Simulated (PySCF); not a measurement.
**Finite-field polarisability of Ge+ (germanium, charge +1)**

[Ar] 3d10 4s2 4p1, 2P determinant. All numbers are calculated (PySCF 2.14, scalar relativity by spin-free X2C-1e, in aug-cc-pVQZ-DK). Frozen: [Ar] 3d10. Energy changes in a uniform field (μhartree):

| axis | F (au) | HF | MP2 | CCSD | CCSD(T) |
| --- | --- | --- | --- | --- | --- |
| x | 0.0033 | -102.416 | -100.856 | -99.815 | -99.830 |
| x | 0.0066 | -409.770 | -403.536 | -399.368 | -399.429 |
| y | 0.003 | -98.361 | -96.854 | -96.247 | -96.271 |
| y | 0.006 | -393.804 | -387.774 | -385.338 | -385.435 |

By symmetry the remaining axis equals x.

Problem. Derive α along x at CCSD(T) from the two fields.

Solution. With ΔE = −αF²/2 − γF⁴/24, α = −(16 ΔE(F) − ΔE(2F))/(6F²) = 18.33 bohr³.

Problem. And the mean polarisability at each level?

Solution. The components xx, yy, zz at CCSD(T) are 18.33, 21.39, 18.33, the third axis being equal by symmetry to one of the two computed. Means: HF 19.82, MP2 19.52, CCSD 19.35, CCSD(T) 19.35 bohr³.
